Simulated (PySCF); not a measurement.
The aim was a calculation of H₅GaGe (SMILES [GaH2][GeH3]), singlet, geometry from GFN2-xTB (such geometries of metal compounds can be far from the true shape) with HF/6-31G, IEF-PCM(water) run with PySCF.

The PySCF input:
```python
from pyscf import gto, scf, solvent

mol = gto.M(
    atom='''
Ga   -1.21455644   -0.08224072   -0.28881230
Ge    1.13951496    0.07921847    0.27183005
H     1.96689899   -1.11300814   -0.15397235
H     1.90838093    1.23517295   -0.33002074
H     1.48007651    0.19713875    1.74125708
H    -2.33070170    0.96707405    0.13751887
H    -1.83788367   -1.27190630   -1.14016315
''',
    basis='6-31g',
    verbose=4,
)

mf = scf.RHF(mol)
mf = mf.PCM()
mf.with_solvent.method = 'IEF-PCM'
mf.with_solvent.eps = 1.78
mf.kernel()
```

It wrote (shortened):

```
PySCF version 2.14.0

[INPUT] verbose = 4
[INPUT] num. atoms = 7
[INPUT] num. electrons = 68
[INPUT] charge = 0
[INPUT] spin (= nelec alpha-beta = 2S) = 0
[INPUT] symmetry False subgroup None
[INPUT] Mole.unit = angstrom
[INPUT] Symbol           X                Y                Z      unit          X                Y                Z       unit  Magmom
[INPUT]  1 Ga    -1.214556440000  -0.082240720000  -0.288812300000 AA   -2.295179034427  -0.155412437087  -0.545776148406 Bohr   0.0
[INPUT]  2 Ge     1.139514960000   0.079218470000   0.271830050000 AA    2.153371189245   0.149701212307   0.513684346927 Bohr   0.0
[INPUT]  3 H      1.966898990000  -1.113008140000  -0.153972350000 AA    3.716900405784  -2.103280559012  -0.290965572256 Bohr   0.0
[INPUT]  4 H      1.908380930000   1.235172950000  -0.330020740000 AA    3.606317299043   2.334138591971  -0.623648814026 Bohr   0.0
[INPUT]  5 H      1.480076510000   0.197138750000   1.741257080000 AA    2.796939247302   0.372538246039   3.290498993660 Bohr   0.0
[INPUT]  6 H     -2.330701700000   0.967074050000   0.137518870000 AA   -4.404387891058   1.827505096674   0.259873001260 Bohr   0.0
[INPUT]  7 H     -1.837883670000  -1.271906300000  -1.140163150000 AA   -3.473096785111  -2.403554563109  -2.154596090821 Bohr   0.0

nuclear repulsion = 296.323669395034
number of shells = 32
number of NR pGTOs = 200
number of NR cGTOs = 64
basis = 6-31g
ecp = {}

******** <class 'pyscf.solvent._attach_solvent.PCMRHF'> ********
method = PCMRHF
initial guess = minao
damping factor = 0
level_shift factor = 0
DIIS = <class 'pyscf.scf.diis.CDIIS'>
diis_start_cycle = 1
diis_space = 8
diis_damp = 0
SCF conv_tol = 1e-09
SCF conv_tol_grad = None
SCF max_cycles = 50
direct_scf = True
direct_scf_tol = 1e-13
******** <class 'pyscf.solvent.pcm.PCM'> (In testing) ********

WARN: PCM is an experimental feature. It is still in testing.
Features and APIs may be changed in the future.

lebedev_order = 29 (302 grids per sphere)
eps = 1.78
frozen = False
Set gradient conv threshold to 3.16228e-05
Initial guess from minao.
PCM E_diel = -0.000619805313473683
Solvent Energy = -0.000619805313473683
init E= -3999.39481514577
  HOMO = -0.27124286635945  LUMO = -0.0161559260364066  gap/eV = 6.94127
PCM E_diel = -0.00265107920322667
Solvent Energy = -0.00265107920322667
cycle= 1 E= -4000.78825477629  delta_E= -1.39  |g|= 0.18  |ddm|= 2.25
  HOMO = -0.386671409739314  LUMO = 0.0145270474952817  gap/eV = 10.91717
PCM E_diel = -0.00236989263154314
Solvent Energy = -0.00236989263154314
cycle= 2 E= -4000.80594200333  delta_E= -0.0177  |g|= 0.0542  |ddm|= 0.418
  HOMO = -0.380003969133062  LUMO = 0.022585921042702  gap/eV = 10.95503
PCM E_diel = -0.00244159085744391
Solvent Energy = -0.00244159085744391
cycle= 3 E= -4000.80737738136  delta_E= -0.00144  |g|= 0.0227  |ddm|= 0.122
  HOMO = -0.379912161231359  LUMO = 0.0241650601125589  gap/eV = 10.99550
PCM E_diel = -0.0024813363259969
Solvent Energy = -0.0024813363259969
cycle= 4 E= -4000.80752866789  delta_E= -0.000151  |g|= 0.00401  |ddm|= 0.0435
  HOMO = -0.381244184042946  LUMO = 0.0236129889952132  gap/eV = 11.01672
PCM E_diel = -0.00248251030386745
Solvent Energy = -0.00248251030386745
cycle= 5 E= -4000.80753372276  delta_E= -5.05e-06  |g|= 0.000671  |ddm|= 0.00908
  HOMO = -0.381263347599826  LUMO = 0.0236090406517406  gap/eV = 11.01714
PCM E_diel = -0.00248339633956766
Solvent Energy = -0.00248339633956766
cycle= 6 E= -4000.80753400521  delta_E= -2.82e-07  |g|= 0.000254  |ddm|= 0.00248
  HOMO = -0.381233741589231  LUMO = 0.0236265383144523  gap/eV = 11.01681
PCM E_diel = -0.0024835049596962
Solvent Energy = -0.0024835049596962
cycle= 7 E= -4000.80753403548  delta_E= -3.03e-08  |g|= 5.64e-05  |ddm|= 0.000789
  HOMO = -0.381240976278856  LUMO = 0.0236294332711706  gap/eV = 11.01709
PCM E_diel = -0.00248344542101396
Solvent Energy = -0.00248344542101396
cycle= 8 E= -4000.80753403827  delta_E= -2.79e-09  |g|= 8.65e-06  |ddm|= 0.0003
  HOMO = -0.38123977949812  LUMO = 0.0236294115524984  gap/eV = 11.01705
PCM E_diel = -0.00248344089616077
Solvent Energy = -0.00248344089616077
cycle= 9 E= -4000.80753403836  delta_E= -8.64e-11  |g|= 1.36e-06  |ddm|= 3.94e-05
  HOMO = -0.381239850929934  LUMO = 0.0236295719918265  gap/eV = 11.01706
PCM E_diel = -0.00248344228999326
Solvent Energy = -0.00248344228999326
Extra cycle  E= -4000.80753403835  delta_E= 7.28e-12  |g|= 5.64e-07  |ddm|= 3.82e-06
converged SCF energy = -4000.80753403835
```

Problem. What went wrong, and how is it mended?

Solution. The optical dielectric constant of water was typed for the static one. The run ends without an error, but with the wrong result: -4000.80753 Eh against -4000.81287 Eh for the correct input (3.35 kcal/mol). Mend: 78.3553.
```diff
 mf.with_solvent.method = 'IEF-PCM'
-mf.with_solvent.eps = 1.78
+mf.with_solvent.eps = 78.3553
 mf.kernel()
```
